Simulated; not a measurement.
Calculated with an electronic-structure code (gas phase, PBE0-D4/def2-TZVP geometries, no zero-point term in ΔE). CCSD(T)/CBS is the MP2 limit (def2-TZVPP, def2-QZVPP) plus CCSD(T) − MP2 in def2-TZVPP, frozen cores. This one scheme is used for every species. DFT in def2-TZVPP. One conformer a species, not always the lowest.

`CS[SiH](F)F` + NH₃ → `CS[SiH](N)F` + H–F  (ligand exchange at the Si–F bond)

Is it downhill or uphill in electronic energy at CCSD(T)/CBS, and by how much? (Estimate.)

Computed: Uphill: ΔE = +77.0 kJ/mol.

What do these levels give: ωB97M-V, B2PLYP, PBE, HF/def2-QZVPP, HF/CBS(def2), MP2/CBS(def2)? (Best estimate.)

The program gave: ωB97M-V 79.5, B2PLYP 83.5, PBE 78.4, HF/def2-QZVPP 92.8, HF/CBS(def2) 93.0, MP2/CBS(def2) 74.2 kJ/mol.

Largest T1 diagnostic among the species: 0.011.

In def2-TZVPP, CCSD(T) changes the Hartree–Fock value by −12.2 kJ/mol (the triples alone add −1.5 kJ/mol) and MP2 changes it by −15.0 kJ/mol. The D4 term adds −5.6 kJ/mol with B3LYP and −3.0 kJ/mol with PBE0; it sums over pairs of atoms, weighted by their polarisabilities, and B3LYP, whose exchange is more repulsive, gets the larger term.

B3LYP here is the variant with VWN-RPA as its local correlation; programs differ in this.

Wall-clock times of runs on species here (2 to 11 atoms): B97M-V/def2-TZVPP single point (3 runs), 0.45 to 7 s each; CCSD(T)/def2-TZVPP single point (4 runs), 0.25 s to 3.3 min each. They ran on 2 to 4 threads of various AMD EPYC and Arm Neoverse processors (where recorded). Some hosts were shared, and the program was a development build.
